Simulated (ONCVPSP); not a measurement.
**How hard is this Si ONCV potential?**

```json
{
  "Element": "Si (Z = 14)",
  "Generator": "ONCVPSP 4.0.1",
  "Type": "optimised norm-conserving Vanderbilt (ONCV)",
  "Functional": "PBE",
  "Relativity": "scalar-relativistic",
  "Frozen core": "[Ne]",
  "Valence charge": "4",
  "Reference configuration": "3s2 3p2",
  "Partial waves": "3s: rc 1.60 bohr, ncon 4, nbas 8, qcut 3.5 1/bohr, 2 projectors, debl 3.4 Ha; 3p: rc 2.00 bohr, ncon 4, nbas 8, qcut 3.3 1/bohr, 1 projector; d scattering state at 0.03 Ha: rc 1.95 bohr, ncon 4, nbas 8, qcut 4.8 1/bohr, 2 projectors, debl 2.9 Ha",
  "Local potential": "polynomial inside 1.00 bohr (lpopt 4, dvloc0 0 Ha)",
  "Core correction": "none"
}
```

For each optimised wave give the share of its norm inside rc, the residual kinetic energy above qcut (Ha) and the cutoffs (Ha) for errors of 10, 1, 0.1 and 0.01 mHa per electron.

```csv
wave,norm inside rc,residual KE,10 mHa,1 mHa,0.1 mHa,0.01 mHa
3s,0.265,3.4e-03,4.8,11.2,50.4,64.9
s projector 2,0.109,1.0e-01,9.9,31.7,77.4,97.1
3p,0.281,1.7e-04,2.1,3.1,7.5,42.8
d projector 1,0.003,5.2e-06,0.3,2.5,6.5,10.5
d projector 2,0.187,4.0e-02,14.8,60.5,78.1,88.8
```

The occupied waves need 11 Ha and 50 Ha for 1 and 0.1 mHa. Rows with under 1 % of the norm inside rc give no meaningful cutoff. The cutoffs count occupied waves only; projector 2 of the d channel, the hardest unoccupied one, needs 60 Ha at the loose tolerance.

Timing: the ONCVPSP run behind this needed 7.1 s of wall time on one thread (processor not recorded).
